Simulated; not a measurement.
Results of a calculation; reference values are marked as such.
These are the eigenvalues of the occupied orbitals of an atom or ion with whole-number occupations (eV). Code: a radial shooting solver on a logarithmic mesh with Libxc functionals. Model: scalar-relativistic Kohn-Sham, BLYP, spin-polarised, spherical densities, finite nucleus; Fermi nuclear charge, rms radius of each element as measured or else 0.836 A^(1/3) + 0.57 fm.

1s up: -128717.0
1s down: -128716.9
2s up: -24475.40
2s down: -24475.34
2p up: -20031.87
2p down: -20031.79
3s up: -6269.281
3s down: -6268.682
3p up: -5047.787
3p down: -5047.156
3d up: -4053.477
3d down: -4052.971
4s up: -1641.574
4s down: -1641.133
4p up: -1243.076
4p down: -1242.692
4d up: -865.0254
4d down: -864.6025
4f up: -473.1180
4f down: -472.4984
5s up: -377.0667
5s down: -375.1438
5p up: -251.5059
5p down: -249.0805
5d up: -125.7357
5d down: -122.7784
6s up: -63.3162
6s down: -59.5553
6p up: -33.8166
6p down: -30.6252
5f up: -13.2744
7s up: -10.6190
7s down: -10.0971
5f down: -9.8899

Which element is it, and in what charge state? The configuration may be excited. Open shells, if any, are filled with parallel spins first.

Answer. Z = 96, curium, charge +1: Cm+ in [Hg] 5f9 6p4 7s2. The list shows which subshells hold electrons but not how many an open one holds; the 1s level, -4730.3 hartree, gives Z - s = 97.3 by -(Z - s)^2/2, which with screening and relativity narrows Z to a few neighbours, and the depths of the outer levels then fix element, charge and occupations together.

The run behind this took 0.38 s on one thread (processor not recorded).
